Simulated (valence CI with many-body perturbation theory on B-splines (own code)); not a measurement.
## Db²³⁺: electric-dipole lines

Computed by configuration interaction combined with many-body perturbation theory (CI+MBPT): four valence electrons over a frozen Dirac-Fock core [Xe] 4f14 5d10, a basis of 7 s, 7 p, 7 d, 7 f, 4 g, 2 h functions for each j, with the one-electron correlation potential Σ1, the two-electron term Σ2, the three-electron term Σ3, Breit, model QED; selected CI, second order for the rest, scaled by the run's own slope (own B-spline code, finite nucleus).

No measured levels were compared; by estimate terms of the open shell hold to a few per cent of their energy, and close levels can change places; configurations with another count of f electrons can be misplaced by thousands of cm⁻¹. The start configuration was taken from a lighter ion of the sequence.

Lines 51 to 100 of 534 in falling wavelength, among levels below 343810 cm⁻¹, chosen from the strongest by gf and those to the six lowest levels. Wavelengths and rates use the calculated energies, so an error of 2000 cm⁻¹ moves a line at 125.8 nm by 2.5 % and its rate by three times that or more. Electric multipoles are in the length gauge, E1 and E2 with the static RPA response of the core. Weak lines are less certain than strong ones. Lines between different terms over intervals too small for the method are left out, as are lines whose strength nearly cancels. Where a level lies close to another of its J and parity, the split of strength between their lines is uncertain. The highest levels of a list are the least certain.

Levels are named by their leading jj configuration (3d3/2^4 stands for four electrons in 3d with j = 3/2), which in mixed levels can hold well under half, so a name can repeat and another be missing. Letters in brackets count levels of one name in rising energy.

| λ vac (nm) | Upper | Lower | A (s⁻¹) | S (a.u.) |
| --- | --- | --- | --- | --- |
| 125.8 | (5f5/2 5f7/2^2 6s) J=4 [b] | (5f7/2^2 6s^2) J=4 | 7.81e+04 | 6.90e-04 |
| 125.6 | (5f5/2^3 5f7/2) J=4 [a] | (5f5/2^2 5f7/2 6s) J=4 [c] | 7.84e+04 | 6.90e-04 |
| 125.3 | (5f5/2^2 5f7/2 6s) J=1 [a] | (5f5/2^2 6s^2) J=0 | 4.64e+04 | 1.35e-04 |
| 125.2 | (5f5/2^2 5f7/2 6s) J=6 [c] | (5f5/2 5f7/2 6s^2) J=6 | 2.29e+05 | 2.88e-03 |
| 124.4 | (5f5/2^3 5f7/2) J=3 [b] | (5f5/2^2 5f7/2 6s) J=2 [c] | 1.79e+05 | 1.19e-03 |
| 123.6 | (5f5/2^3 5f7/2) J=8 | (5f5/2^2 5f7/2 6s) J=7 [b] | 9.89e+04 | 1.57e-03 |
| 123.3 | (5f5/2^2 5f7/2 6s) J=4 [b] | (5f5/2 5f7/2 6s^2) J=3 | 3.78e+04 | 3.15e-04 |
| 123.1 | (5f5/2^2 5f7/2 6s) J=4 [b] | (5f5/2 5f7/2 6s^2) J=4 | 1.90e+04 | 1.58e-04 |
| 123.0 | (5f5/2^2 5f7/2 6s) J=5 [b] | (5f5/2 5f7/2 6s^2) J=5 | 2.20e+04 | 2.23e-04 |
| 122.6 | (5f5/2^3 5f7/2) J=5 [b] | (5f5/2^2 5f7/2 6s) J=5 [d] | 1.70e+05 | 1.70e-03 |
| 122.5 | (5f5/2 5f7/2^3) J=3 [a] | (5f5/2 5f7/2^2 6s) J=3 [e] | 2.19e+05 | 1.39e-03 |
| 122.4 | (5f5/2^2 5f7/2^2) J=4 [b] | (5f5/2 5f7/2^2 6s) J=4 [d] | 1.09e+05 | 8.88e-04 |
| 122.2 | (5f5/2^2 6s 6p1/2) J=4 [b] | (5f5/2 6s^2 6p1/2) J=3 | 1.92e+05 | 1.56e-03 |
| 122.1 | (5f5/2^4) J=2 | (5f5/2^3 6s) J=3 | 1.80e+05 | 8.07e-04 |
| 121.6 | (5f5/2 5f7/2^3) J=5 [a] | (5f5/2 5f7/2^2 6s) J=4 [g] | 1.55e+05 | 1.52e-03 |
| 121.3 | (5f5/2^2 5f7/2^2) J=2 [f] | (5f7/2^3 6s) J=3 [a] | 2.75e+05 | 1.21e-03 |
| 120.2 | (5f5/2^3 5f7/2) J=4 [a] | (5f5/2^2 5f7/2 6s) J=4 [b] | 1.14e+05 | 8.82e-04 |
| 120.1 | (5f5/2^2 5f7/2^2) J=7 [b] | (5f5/2 5f7/2^2 6s) J=6 [d] | 7.32e+04 | 9.37e-04 |
| 120.0 | (5f5/2^3 5f7/2) J=4 [b] | (5f5/2^2 5f7/2 6s) J=4 [d] | 2.07e+05 | 1.59e-03 |
| 118.1 | (5f5/2^2 5f7/2 6s) J=4 [c] | (5f5/2 5f7/2 6s^2) J=3 | 5.72e+04 | 4.19e-04 |
| 117.1 | (5f5/2^2 5f7/2 6s) J=3 [b] | (5f5/2 5f7/2 6s^2) J=3 | 1.18e+05 | 6.57e-04 |
| 115.1 | (5f5/2^3 5f7/2) J=3 [a] | (5f5/2^2 5f7/2 6s) J=4 [c] | 1.47e+05 | 7.76e-04 |
| 114.1 | (5f5/2^2 5f7/2^2) J=4 [b] | (5f5/2 5f7/2^2 6s) J=5 [c] | 2.65e+05 | 1.75e-03 |
| 113.6 | (5f5/2^2 5f7/2 6s) J=5 [d] | (5f5/2 5f7/2 6s^2) J=6 | 1.85e+05 | 1.48e-03 |
| 113.1 | (5f5/2^2 5f7/2^2) J=5 [b] | (5f5/2 5f7/2^2 6s) J=4 [b] | 1.05e+05 | 8.20e-04 |
| 112.9 | (5f5/2^3 5f7/2) J=3 [a] | (5f5/2^2 5f7/2 6s) J=2 [b] | 1.56e+05 | 7.75e-04 |
| 112.8 | (5f5/2^2 5f7/2^2) J=5 [f] | (5f7/2^3 6s) J=4 [a] | 2.46e+05 | 1.92e-03 |
| 112.6 | (5f5/2^3 5f7/2) J=3 [b] | (5f5/2^2 5f7/2 6s) J=3 [b] | 2.19e+05 | 1.08e-03 |
| 112.4 | (5f5/2^2 5f7/2 6s) J=6 [b] | (5f5/2 5f7/2 6s^2) J=5 | 4.80e+04 | 4.37e-04 |
| 112.3 | (5f5/2^3 5f7/2) J=4 [b] | (5f5/2^2 5f7/2 6s) J=5 [d] | 1.69e+05 | 1.07e-03 |
| 111.5 | (5f5/2^3 5f7/2) J=5 [b] | (5f5/2^2 5f7/2 6s) J=6 [c] | 4.72e+05 | 3.55e-03 |
| 111.3 | (5f5/2^3 5f7/2) J=8 | (5f5/2^2 5f7/2 6s) J=8 | 1.08e+05 | 1.25e-03 |
| 110.9 | (5f5/2 5f7/2^3) J=3 [a] | (5f5/2 5f7/2^2 6s) J=4 [f] | 4.53e+05 | 2.14e-03 |
| 110.9 | (5f5/2 5f7/2^3) J=5 [a] | (5f5/2 5f7/2^2 6s) J=5 [e] | 1.16e+05 | 8.60e-04 |
| 110.6 | (5f5/2^2 5f7/2 6s) J=3 [c] | (5f5/2 5f7/2 6s^2) J=4 | 3.15e+04 | 1.47e-04 |
| 110.2 | (5f5/2^2 6s 6p1/2) J=2 [b] | (5f5/2 6s^2 6p1/2) J=3 | 2.66e+05 | 8.77e-04 |
| 110.2 | (5f5/2^2 5f7/2^2) J=7 [b] | (5f5/2 5f7/2^2 6s) J=7 [c] | 7.80e+04 | 7.72e-04 |
| 109.8 | (5f5/2^2 5f7/2^2) J=6 [e] | (5f7/2^3 6s) J=6 | 9.43e+04 | 8.01e-04 |
| 109.3 | (5f5/2 5f7/2^2 6s) J=7 [c] | (5f7/2^2 6s^2) J=6 | 1.95e+05 | 1.88e-03 |
| 108.7 | (5f5/2 5f7/2^2 6s) J=2 [a] | (5f5/2 5f7/2 6s^2) J=1 | 5.13e+05 | 1.63e-03 |
| 107.8 | (5f5/2^2 5f7/2^2) J=8 [c] | (5f7/2^3 6s) J=8 | 3.58e+05 | 3.76e-03 |
| 107.0 | (5f5/2^2 5f7/2^2) J=6 [c] | (5f5/2 5f7/2^2 6s) J=7 [c] | 8.84e+04 | 6.95e-04 |
| 106.9 | (5f5/2^3 6s) J=3 | (5f5/2^2 6s^2) J=2 | 9.02e+04 | 3.81e-04 |
| 106.8 | (5f5/2^2 5f7/2 6s) J=1 [b] | (5f5/2^2 6s^2) J=0 | 8.26e+04 | 1.49e-04 |
| 106.7 | (5f5/2^2 5f7/2 6s) J=2 [c] | (5f5/2 5f7/2 6s^2) J=3 | 2.15e+05 | 6.45e-04 |
| 106.2 | (5f5/2^2 5f7/2^2) J=10 | (5f5/2 5f7/2^2 6s) J=9 | 4.52e+04 | 5.60e-04 |
| 105.3 | (5f5/2^3 5f7/2) J=4 [c] | (5f5/2^2 5f7/2 6s) J=4 [d] | 4.90e+05 | 2.54e-03 |
| 105.0 | (5f5/2 5f7/2^3) J=8 [a] | (5f5/2 5f7/2^2 6s) J=8 [b] | 5.94e+04 | 5.77e-04 |
| 105.0 | (5f5/2^2 5f7/2^2) J=7 [c] | (5f7/2^3 6s) J=8 | 7.33e+04 | 6.28e-04 |
| 104.1 | (5f5/2 5f7/2^3) J=3 [b] | (5f5/2 5f7/2^2 6s) J=4 [f] | 1.75e+05 | 6.85e-04 |

Timing: the run behind this needed 5.2 min of wall time on one thread of Intel Xeon at 2.3 GHz. The host was shared with other jobs.
